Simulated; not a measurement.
Consider the ligand exchange at the Si–C bond: `[SiH3]C([SiH3])S` + `B[SiH2]N` → `B[SiH2]N[SiH3]` + `[SiH3]CS`.

Computed with an electronic-structure code on PBE0-D4/def2-TZVP structures; ΔE is electronic, products minus reactants. CBS: MP2 limit from def2 TZ/QZ plus the TZ coupled-cluster correction, frozen cores. Functionals use def2-TZVPP. Each species was taken in one conformer, which may not be the lowest.

| level | ΔE (eV) |
| --- | --- |
| r2SCAN-D4 | -0.52 |
| B2PLYP | -0.58 |

Question: What does CCSD(T)/CBS give? (Best estimate.)

Answer: Computed: -0.53 eV. The listed levels differ from it by 0.01, -0.05 eV.

Largest T1 diagnostic among the species: 0.012.

In def2-TZVPP, CCSD(T) changes the Hartree–Fock value by +0.18 eV (the triples alone add +0.03 eV) and MP2 changes it by +0.19 eV. The D4 term adds +0.06 eV with B3LYP and +0.03 eV with PBE0; it sums over pairs of atoms, weighted by their polarisabilities, and B3LYP, whose exchange is more repulsive, gets the larger term.

B3LYP here is the variant with VWN-RPA as its local correlation; programs differ in this.

CCSD(T)/CBS has its own doubt, a few kJ/mol and more with outer-core shells, so smaller differences from it don't rank the levels.

Wall-clock times of runs on species here (9 to 12 atoms): PBE0-D4/def2-TZVPP single point (4 runs), 2.5 to 4.2 s each; PBE0-D4/def2-TZVP vibrational analysis (3 runs), 73 s to 2.2 min each. They ran on 2 to 4 threads of Arm Neoverse V1 (where recorded). Some hosts were shared, so the times are rough. The program was a development build.
